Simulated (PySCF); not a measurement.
Input for PySCF:
```python
from pyscf import gto, scf, dft

mol = gto.Mole()
mol.atom = '''
    O    -0.103649   -0.129330    0.589891
    C     0.111729    0.040165   -0.600830
    H     0.141939    1.016085   -1.104047
    H     0.288384   -0.857768   -1.211331
    H    -0.271502    0.635328    1.201233
'''
mol.basis = 'def2-tzvp'
mol.charge = 1
mol.spin = 0
mol.verbose = 4
mol.build()

mf = dft.RKS(mol)
mf.xc = 'r2scan'
mf.kernel()
```

Q: What is the computed HOMO energy (R2SCAN/def2-TZVP (PySCF))?

A: -16.88 eV

Q: Predict the nuclear repulsion energy from R2SCAN/def2-TZVP.

A: 37.3456 Eh

Q: Give the Mulliken (on the basis functions themselves) charges in atom order at the level R2SCAN/def2-TZVP.

A: O1 -0.10, C2 0.20, H3 0.23, H4 0.24, H5 0.43

Q: Predict the total energy from R2SCAN/def2-TZVP.

A: -114.7657 Eh
